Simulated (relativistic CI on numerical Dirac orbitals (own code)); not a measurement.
## Cf2+: 6s photoemission

Computed with this model: Dirac-Coulomb-Breit CI, separate exchange-only KLI orbitals for each configuration, QED by a radiative potential, valence Slater integrals scaled by 0.7, multiplet model of photoemission in the sudden approximation; configurations [Rn] 5f10 → [Xe] 4f14 5d10 5f10 6s 6p6; 300 K; Lorentzian 2 eV and Gaussian 0.6 eV FWHM. Energies are those of the free ion, without screening or charge transfer. The energies are binding energies and can lie tens of eV above those of solids. Without intra-shell correlation the exchange splitting of an s hole comes out too large, often by half or more. S is read from ⟨S²⟩ = S(S + 1).

free ion: ground-state S = 1.77, centroid 78.77 eV. Peaks (eV, height): 77.8 (100), 80.0 (57).

Strongest unbroadened transitions for free ion:

| Energy (eV) | Relative strength |
| --- | --- |
| 77.66 | 100.0 |
| 78.51 | 29.7 |
| 80.23 | 34.0 |
| 80.24 | 1.4 |
| 81.20 | 25.0 |
| 81.56 | 0.1 |
| 81.60 | 1.2 |
| 82.35 | 0.1 |
| 83.02 | 0.0 |
| 83.06 | 0.0 |
| 83.11 | 0.2 |
